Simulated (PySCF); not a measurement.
## Fm²⁺ (fermium, charge +2) across methods

[Rn] 5f11 6d1, one real determinant (an excited configuration). All numbers are calculated (PySCF 2.14, the spin-free X2C one-electron Hamiltonian (Gaussian nucleus), in cc-pVDZ-X2C (9s8p6d4f1g, 100 functions)).

```
method   E (hartree)  mean ε 5f α (eV)  mean ε 5f β (eV)  mean ε 6d α (eV)  Σ⟨r²⟩ (bohr²)   ⟨S²⟩
   UHF  -34717.42487           -33.597           -31.029           -18.806          55.72  6.003
   PBE     -34728.64           -24.867           -23.269           -15.278          56.22  6.001
   LDA     -34708.49           -25.059           -23.372           -15.336          56.16  6.000
  PBE0     -34727.41           -27.298           -25.479           -16.324          55.92  6.001
```

Estimate the same row for r2SCAN.

E (hartree) = -34727.12; mean ε 5f α (eV) = -25.120; mean ε 5f β (eV) = -23.479; mean ε 6d α (eV) = -15.522; Σ⟨r²⟩ (bohr²) = 55.88; ⟨S²⟩ = 6.001.

⟨L²⟩ = 40.03 against 72 for a pure L term, so this real determinant mixes terms. Spin-orbit coupling, absent here, splits the open shell strongly.
